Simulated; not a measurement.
Results of a calculation; reference values are marked as such.
The erbium ion Er2+, configuration [Xe] 4f11 6s1 (not the ground configuration). Code: a radial shooting solver on a logarithmic mesh with Libxc functionals. Model: Dirac Kohn-Sham, LDA (Slater exchange, Perdew-Wang correlation), spin-unpolarised, spherical densities, point nucleus; open shells are shared between the two j in proportion to 2j + 1.

X-ray form factor f0, the Fourier transform of the density (f0(0) = 66):

sin(theta)/lambda (1/angstrom)  f0 (electrons)
0.05                                    65.203
0.1                                     63.068
0.15                                    60.130
0.2                                     56.831
0.25                                    53.430
0.3                                     50.081
0.4                                     43.918
0.5                                     38.703
0.6                                     34.353
0.8                                     27.536
1                                       22.636
1.25                                    18.629
1.5                                     16.114
2                                       12.611

The calculation behind this took 0.14 s of wall time on one thread (processor not recorded).
